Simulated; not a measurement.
Here is a job for the program.
Input:
```yaml
crystal:
  periodic: [false, false, false]
  atoms:
    - {symbol: Cl, position_ang: [-1.72231116, -1.20807352, 0.89204460]}
    - {symbol: B, position_ang: [-0.84531679, -0.07852237, -0.06467927]}
    - {symbol: Cl, position_ang: [-1.75980786, 0.88461581, -1.15847834]}
    - {symbol: B, position_ang: [0.84531679, 0.07852237, 0.06467927]}
    - {symbol: Cl, position_ang: [1.91510219, -0.85476349, -0.90736095]}
    - {symbol: Cl, position_ang: [1.56701683, 1.17822120, 1.17379469]}
basis:
  gaussian:
    orbitals: 3-21G.json
magnetization: {spin_polarized: false}
correlation: {method: mp2}
```
The basis file holds 3-21G in the JSON format of the Basis Set Exchange.

Question: What does this run give for the total energy, number of basis functions, MP2 correlation energy?

Answer: 
| Item | Value |
|---|---|
| total energy | -1878.6872 Eh |
| number of basis functions | 70 |
| MP2 correlation energy | -0.2864 Eh |
